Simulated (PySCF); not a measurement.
**Lu(NC)3 at several levels of theory**

Computed with PySCF 2.14.0 (density fitting, no spin-orbit coupling) at the geometry relaxed with PBE0:

```xyz
7
Lu(NC)3 (singlet)
Lu    0.0000    0.0000    0.0000
N     2.1145    0.0000    0.0000
C     3.3013    0.0000    0.0000
N    -1.0572    1.8312    0.0000
C    -1.6506    2.8590    0.0000
N    -1.0572   -1.8312    0.0000
C    -1.6507   -2.8590    0.0000
```

```json
{"level": "PBE0", "basis": "Lu def2-SVP with ECP28, N def2-SVP, C def2-SVP", "state": "singlet", "HOMO (eV)": "-8.89", "gap (eV)": "5.43", "charge on Lu1 (e)": "1.55", "population of f-type functions on Lu1 (core shells left out)": "14.04", "dipole about the centre of mass (D)": "0.00", "largest force component (eV/Å)": "0.01"}
{"level": "r2SCAN", "basis": "the same", "state": "singlet", "HOMO (eV)": "-7.71", "gap (eV)": "3.73", "charge on Lu1 (e)": "1.50", "population of f-type functions on Lu1 (core shells left out)": "14.04", "dipole about the centre of mass (D)": "0.00", "largest force component (eV/Å)": "0.60"}
{"level": "PBE0", "basis": "Lu def2-TZVP with ECP28, N def2-TZVP, C def2-TZVP", "state": "singlet", "HOMO (eV)": "-9.05", "gap (eV)": "5.54", "charge on Lu1 (e)": "1.74", "population of f-type functions on Lu1 (core shells left out)": "14.02", "dipole about the centre of mass (D)": "0.00", "largest force component (eV/Å)": "1.01"}
```

Charges are Mulliken's, which hang on the basis. The relaxation used the grid (50, 194), these runs (75, 302) or, all-electron (x2c bases, spin-free X2C Hamiltonian), (99, 590).

Question: A further run in the first row's basis gives HOMO (eV) -7.28, gap (eV) 2.87, charge on Lu1 (e) 1.35, population of f-type functions on Lu1 (core shells left out) 14.03, dipole about the centre of mass (D) 0.00, largest force component (eV/Å) 1.30. Which level was it?
A. PBE
B. TPSSh
C. M06-L

Answer: A. The others give HOMO -7.56 eV (M06-L); -8.11 eV (TPSSh).

In the first row's basis the gap widens with exact exchange: 2.9 to 4.1 eV for PBE, r2SCAN, M06-L (none); 4.3 to 5.4 eV for TPSSh, PBE0 (a fixed share).

Cost: 6 timed runs behind this (inputs of 7 atoms) needed 7.2 to 28 s of wall time each (median 11 s), on 4 threads of Arm Neoverse V2. The hosts were shared with other jobs, which can slow a run.
